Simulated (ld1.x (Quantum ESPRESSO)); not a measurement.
# promethium (Pm) PAW: all-electron and pseudo phase curves

| Quantity | Value |
| --- | --- |
| Element | Pm (Z = 61) |
| Generator | ld1.x (Quantum ESPRESSO) 7.5 |
| Type | PAW |
| Functional | PBE |
| Relativity | scalar-relativistic |
| Frozen core | [Kr] 4d10 |
| Valence charge | 15 |
| Reference configuration | 4f5 5s2 5p6 5d0 6s2 6p0 |
| Partial waves | 5s (bound): rcut 1.90, rcutus 2.40 bohr; 6s (bound): rcut 1.90, rcutus 2.40 bohr; 5p (bound): rcut 2.85, rcutus 3.20 bohr; 6p (bound, empty): rcut 2.85, rcutus 3.20 bohr; 5d (bound, empty): rcut 2.80, rcutus 3.80 bohr; 5d channel at 1.35 Ry: rcut 2.80, rcutus 3.80 bohr; 4f (bound): rcut 0.85, rcutus 0.95 bohr; 4f channel at 1.1 Ry: rcut 0.85, rcutus 0.95 bohr |
| Local potential | all-electron potential smoothed inside 2.65 bohr (lloc = -2) |
| Core correction | Bessel-smoothed model core inside 0.60 bohr |
| Augmentation charge | BESSEL, radius 0.70 bohr |

The phase is arctan(r·u′/u) with u = r·R(r), unwrapped; energies in Ry, scanned from -5 to 5 Ry. A pole is an energy at which the radial function vanishes at the test radius. The pseudo phase is shifted by a multiple of π to meet the all-electron one at the reference energy, and phase errors are pseudo minus all-electron; the curves can meet again beyond the range given. Levels narrower than the energy grid can be missing from the lists of poles.

```csv
channel,radius (bohr),reference energy (Ry),"poles, all-electron","poles, pseudo",unbroken range about the reference energy with phases within 0.05 rad,phase error 1 Ry above the reference energy (rad)
s,4.09,-0.26,"0.58, 4.29","0.58, 4.21",-3.1 to 2.2,-0.000
p,4.09,-0.09,"-1.65, 1.28","-1.65, 1.25, 4.60",below 2.2,-0.004
d,4.09,-0.13,"0.12, 2.64","0.11, 2.56",below 3.5,-0.006
f,4.09,-0.16,"-0.14, 1.80, 4.73","-0.14, 1.80, 4.84",below 2.9,+0.000
```

Phases in the p channel:

```json
{"E (Ry)": "-5.00", "all-electron": "1.457", "pseudo": "1.457"}
{"E (Ry)": "-4.48", "all-electron": "1.450", "pseudo": "1.450"}
{"E (Ry)": "-3.96", "all-electron": "1.442", "pseudo": "1.442"}
{"E (Ry)": "-3.44", "all-electron": "1.431", "pseudo": "1.431"}
{"E (Ry)": "-2.92", "all-electron": "1.417", "pseudo": "1.417"}
{"E (Ry)": "-2.40", "all-electron": "1.396", "pseudo": "1.396"}
{"E (Ry)": "-1.88", "all-electron": "1.349", "pseudo": "1.349"}
{"E (Ry)": "-1.36", "all-electron": "-1.781", "pseudo": "-1.781"}
{"E (Ry)": "-0.84", "all-electron": "-1.869", "pseudo": "-1.869"}
{"E (Ry)": "-0.32", "all-electron": "-2.096", "pseudo": "-2.096"}
{"E (Ry)": "0.20", "all-electron": "-3.657", "pseudo": "-3.659"}
{"E (Ry)": "0.72", "all-electron": "-4.540", "pseudo": "-4.543"}
{"E (Ry)": "1.24", "all-electron": "-4.704", "pseudo": "-4.711"}
{"E (Ry)": "1.76", "all-electron": "-4.799", "pseudo": "-4.816"}
{"E (Ry)": "2.28", "all-electron": "-4.919", "pseudo": "-4.992"}
{"E (Ry)": "2.80", "all-electron": "-5.350", "pseudo": "-6.491"}
{"E (Ry)": "3.32", "all-electron": "-7.355", "pseudo": "-7.633"}
{"E (Ry)": "3.84", "all-electron": "-7.689", "pseudo": "-7.773"}
{"E (Ry)": "4.36", "all-electron": "-7.781", "pseudo": "-7.833"}
{"E (Ry)": "4.88", "all-electron": "-7.830", "pseudo": "-7.876"}
```

The calculation behind this needed 2.9 s on one thread (processor not recorded).
